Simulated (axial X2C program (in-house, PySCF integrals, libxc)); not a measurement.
Curves of CfSH⁺ from open-shell CI on f10 s0

Computed with an axial X2C code built on PySCF integrals: two-component X2C with atomic mean-field Coulomb and Gaunt terms, basis Cf dyall-v3z, S dyall-v3z, H dyall-v3z (cores contracted in-house). Orbitals come from Hartree–Fock averaged over the configuration Cf f10 s0; CI then distributes these electrons over the f, s shells of Cf.

Scan along the Cf–S bond with SH moving as one mass, its bond held at 1.340 Å; masses Cf 251.080 u, S 31.972 u, H 1.008 u. Energies in cm⁻¹ from the lowest point; levels are followed by energy order within each Ω. Lowest level at 2.482 Å: 100% f10.

```tsv
R (Å)	(1)Ω=7	(1)Ω=8	(1)Ω=6	(1)Ω=5	(1)Ω=0
2.308	2010	2300	2166	2393	2369
2.395	471	627	612	794	830
2.482	0	69	129	281	355
2.581	427	433	545	672	772
2.681	1600	1568	1709	1818	1932
2.792	3491	3435	3590	3684	3804
2.929	6343	6273	6432	6511	6632
```

(1) Fit the curves (1)Ω=7, (1)Ω=8, (1)Ω=6, (1)Ω=5, (1)Ω=0 near their minima.

The 5 lowest curves are shown; the next is (1)Ω=1, from 367 cm⁻¹.

Dynamic correlation is missing, so gaps between terms are too wide and other configurations may lie lower; the lowest level listed is that of this model, not necessarily the ground state. At most 4 roots were kept for each Ω > 0 (twice that for Ω = 0) within 2.2 eV of the lowest, so higher up levels can be missing between those listed; levels with Ω > 0 are doubly degenerate and listed once, Ω = 0 levels singly. States that fill the shells left empty in the average are placed too high. The molecule was held linear; bending was not examined. Hydrosulfides and their kin are strongly bent in nature, so this linear model does not describe the real molecule.

Answers

(1) From the open-shell CI curves, Te from the lowest:

```csv
level,Te (cm⁻¹),Re (Å),ωe (cm⁻¹)
(1)Ω=7,0,2.485,346.9
(1)Ω=8,64,2.493,348.8
(1)Ω=6,129,2.487,346.6
(1)Ω=5,279,2.489,346.7
(1)Ω=0,355,2.486,345.6
```

Without dynamic correlation distances can be off by several hundredths of an Å (long for ionic bonds, short for multiple bonds) and the wavenumbers are rough.

Run times: 9 timed runs behind this (inputs of 3 atoms) took 2.3 to 46 s of wall time each (median 3.4 s), on one thread of Arm Neoverse V2. The hosts were shared, so the times are rough.
